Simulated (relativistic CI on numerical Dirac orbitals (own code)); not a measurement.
# Forbidden lines of Cn⁶⁶⁺

These numbers are calculated, not measured: Dirac-Coulomb-Breit CI, orbitals from a KLI potential per configuration, a model potential for QED, unscaled Slater integrals (own radial code, finite nucleus).

Configuration list (outside the closed core [Ar] 3d10): 4s2 4p6 4d10, 4s2 4p6 4d9 4f, 4s2 4p5 4d10 4f, 4s 4p6 4d10 4f, 4s2 4p6 4d9 5s, 4s2 4p6 4d9 5p, 4s2 4p6 4d9 5d, 4s2 4p5 4d10 5s, 4p6 4d10 4f2, 4p6 4d9 4f3, 4p5 4d10 4f3, 4p6 4d9 4f2 5s, 4p6 4d9 4f2 5p, 4p6 4d9 4f2 5d. Double excitations out of closed p, d and f shells are left out; levels of such configurations are missing from the list, as are those of other unlisted configurations, and high levels can miss mixing partners. These lack a partner that the ground configuration has and come out too high: 4s2 4p5 4d10 5s.

```
λ vac (Å)                      Lower                      Upper  Type   A (s⁻¹)        gf  Branching (%)
   3.0693  4s2 4p6 4d9 4f 3F°_4 [10]    4p6 4d9 4f3 3H°_6 [164]    E2  6.89e+06  1.27e-07            n/a
   3.0705  4s2 4p6 4d9 4f 3G°_5 [11]    4p6 4d9 4f3 3I°_7 [165]    E2  7.82e+06  1.66e-07            n/a
   3.0729   4s2 4p6 4d9 4f 3H°_6 [8]    4p6 4d9 4f3 1L°_8 [138]    E2  3.21e+06  7.72e-08            n/a
   3.0769   4s2 4p6 4d9 4f 3H°_6 [8]    4p6 4d9 4f3 3L°_8 [130]    E2  4.89e+06  1.18e-07            n/a
   3.0833   4s2 4p6 4d9 4f 3H°_5 [4]     4p6 4d9 4f3 3L°_7 [93]    E2  6.59e+06  1.41e-07            n/a
   3.0893   4s2 4p6 4d9 4f 3G°_4 [7]     4p6 4d9 4f3 3K°_6 [94]    E2  5.23e+06  9.73e-08            n/a
   8.9429      4s2 4p6 4d10 1S_0 [1]   4s2 4p6 4d9 5s 3D_2 [35]    E2  8.46e+09  5.07e-04           92.0
   10.024      4s2 4p6 4d10 1S_0 [1]   4s2 4p6 4d9 5s 1D_2 [31]    E2  8.81e+09  6.64e-04           88.5
   12.888  4s2 4p6 4d9 4f 3H°_4 [14]  4s2 4p6 4d9 5p 3F°_2 [36]    E2  1.96e+09  2.44e-04            2.6
   12.910   4s2 4p6 4d9 4f 3H°_5 [4]  4s2 4p6 4d9 5p 3F°_3 [33]    E2  1.70e+09  2.98e-04            2.2
   80.416   4s2 4p6 4d9 4f 3F°_3 [6]  4s2 4p6 4d9 4f 3G°_3 [16]    M1  8.32e+06  5.65e-05           29.2
   80.558   4s2 4p6 4d9 4f 3H°_6 [8]  4s2 4p6 4d9 4f 3H°_5 [18]    M1  2.28e+07  2.44e-04           78.1
   80.894   4s2 4p6 4d9 4f 3G°_4 [7]  4s2 4p6 4d9 4f 3G°_3 [16]    M1  1.83e+07  1.26e-04           64.3
   81.652  4s2 4p6 4d9 4f 3F°_4 [10]  4s2 4p6 4d9 4f 3G°_4 [21]    M1  9.36e+06  8.42e-05           32.8
   82.704  4s2 4p6 4d9 4f 3F°_4 [10]  4s2 4p6 4d9 4f 3F°_3 [20]    M1  1.10e+07  7.93e-05           38.4
   82.761   4s2 4p6 4d9 4f 3D°_2 [5]  4s2 4p6 4d9 4f 3F°_2 [15]    M1  1.09e+07  5.57e-05           39.9
   83.348  4s2 4p6 4d9 4f 3G°_5 [11]  4s2 4p6 4d9 4f 3G°_4 [21]    M1  1.61e+07  1.51e-04           56.4
   83.998   4s2 4p6 4d9 4f 3H°_5 [4]  4s2 4p6 4d9 4f 3H°_4 [14]    M1  2.19e+07  2.09e-04           82.1
   85.155  4s2 4p6 4d9 4f 3D°_3 [12]  4s2 4p6 4d9 4f 3F°_3 [20]    M1  1.11e+07  8.48e-05           38.8
   85.558   4s2 4p6 4d9 4f 3F°_3 [6]  4s2 4p6 4d9 4f 3F°_2 [15]    M1  1.27e+07  6.94e-05           46.5
```

Terms are leading LS components. Brackets give the number of a level in order of energy, since labels repeat. The list gives strong lines, with weight on those to low levels, among the lowest 200 of 2548 levels, so that lines to higher ones, which can be the strongest, are missing. Levels whose partners in the same complex of configurations lie outside the list can be far off, and so can their lines. Rates are taken at the computed energies, electric ones in the length gauge.

At this charge energies of transitions that change n are usually good to better than 1 %, and those within a shell (Δn = 0) to a few per cent.

LS names give the leading component of a level, which can be under half, so a name can repeat, a term be missing and a line seem to break the LS rules.

Run time: the calculation behind this needed 1.5 s on one thread of Intel Xeon 6975P-C (Granite Rapids). The host was shared with other jobs, which can slow a run.
